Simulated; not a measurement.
F4Sn, charge -1, doublet, geometry from GFN2-xTB (such geometries of metal compounds can be far from the true shape) (a state made from the parent by changing its charge; the spin is typed, not shown lowest) (core potentials on Sn) (a gas-phase anion, which may not be bound at this level). Base run: PBE/def2-SVP.

Here is a job for the program.
Input:
```yaml
crystal:
  periodic: [false, false, false]
  atoms:
    - {symbol: F, position_ang: [-1.14349714, -1.78303274, -0.87539354]}
    - {symbol: Sn, position_ang: [0.00000000, 0.00000000, 0.00000000]}
    - {symbol: F, position_ang: [-1.36890091, 1.83770533, 0.04532888]}
    - {symbol: F, position_ang: [0.67888066, -0.49971285, 2.13131729]}
    - {symbol: F, position_ang: [1.83351739, 0.44504026, -1.30125264]}
basis:
  gaussian:
    orbitals: def2-SVP
hamiltonian:
  xc: pbe
total_charge: -1
magnetization: {spin_polarized: true, initial_magnetization: 1}
```

Each row names what was changed in the base input (with any setting that the change needs).

| change | ΔE vs base (kcal/mol) | <S^2> |
|---|---|---|
| base | 0.000 | 0.752 |
| charge = 0; multiplicity = 3; reference = restricted open-shell | 130.2 | 2.000 |
| charge = 0; multiplicity = 3 | [?] | [?] |
| charge = -1; multiplicity = 6 | 282.2 | 8.754 |
| charge = 0; multiplicity = 1 | 100.5 | 0.000 |
| charge = -2; multiplicity = 1 | 63.8 | 0.000 |
| charge = 1; multiplicity = 2 | 383.7 | 0.753 |
| charge = -1; multiplicity = 4; reference = restricted open-shell | [?] | [?] |
| reference = restricted open-shell | 0.337 | 0.750 |
| charge = -1; multiplicity = 4 | [?] | [?] |
| charge = -1; multiplicity = 6; reference = restricted open-shell | 283.8 | 8.750 |

Question: Fill in the missing entries.

Answer: 
- charge = 0; multiplicity = 3, ΔE vs base (kcal/mol): 129.4
- charge = 0; multiplicity = 3, <S^2>: 2.005
- charge = -1; multiplicity = 4; reference = restricted open-shell, ΔE vs base (kcal/mol): 136.4
- charge = -1; multiplicity = 4; reference = restricted open-shell, <S^2>: 3.750
- charge = -1; multiplicity = 4, ΔE vs base (kcal/mol): 135.6
- charge = -1; multiplicity = 4, <S^2>: 3.753

All states are at the same geometry, so the differences are vertical. Another spin state of an ion may lie lower. Anions depend strongly on diffuse functions, and one that lies above the neutral species isn't bound at this level. A row whose <S^2> is well above S(S+1) is a mixture of spin states.
